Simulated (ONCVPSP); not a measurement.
# Cutoff test, Fm (Z = 100), ONCV

fermium, optimised norm-conserving Vanderbilt (ONCV), made with ONCVPSP 4.0.1 (BLYP, scalar-relativistic). Core [Xe] 4f14 5d10, reference 5f12 6s2 6p6 7s1.75 7p0.25. Waves: 6s+7s: rc 2.35 bohr, ncon 4, nbas 8, qcut 6.6 1/bohr, 2 projectors; 6p+7p: rc 3.05 bohr, ncon 4, nbas 9, qcut 3.9 1/bohr, 2 projectors; d scattering state at 0.43 Ha: rc 2.55 bohr, ncon 4, nbas 8, qcut 3.6 1/bohr, 2 projectors, debl 3 Ha; 5f: rc 1.25 bohr, ncon 4, nbas 9, qcut 11 1/bohr, local. Local part: the f channel. Core correction: Teter function, fcfact 2.75, rcfact 1.15.

In the d channel the program set the typed energies aside and used 0.050, 3.050 Ha.

For each optimised wave give the share of its norm inside rc, the residual kinetic energy above qcut (Ha) and the cutoffs (Ha) for errors of 10, 1, 0.1 and 0.01 mHa per electron.

```csv
wave,norm inside rc,residual KE,10 mHa,1 mHa,0.1 mHa,0.01 mHa
6s,0.987,1.4e-08,8.1,11.8,14.5,16.7
7s,0.116,2.6e-08,4.4,11.1,14.5,17.0
6p,0.981,2.1e-05,4.6,5.9,7.0,9.9
7p,0.047,2.2e-06,2.8,4.5,5.9,7.0
d projector 1,0.567,8.3e-04,4.6,6.5,15.7,33.7
d projector 2,0.159,9.1e-03,6.5,7.7,15.9,30.8
5f,0.687,6.5e-04,50.6,58.9,183.0,232.8
```

The occupied waves need 59 Ha and 183 Ha for 1 and 0.1 mHa. Note: ghosts flagged at negative energy: s at -256.2 eV; GHOST(+) flagged for p at 39.5 eV, d at 121.7 eV. A true bound ghost makes a file unfit for plane-wave use. 1 of 4 tests not solved or not reliable.

The ONCVPSP run behind this took 7.1 s on one thread (processor not recorded).
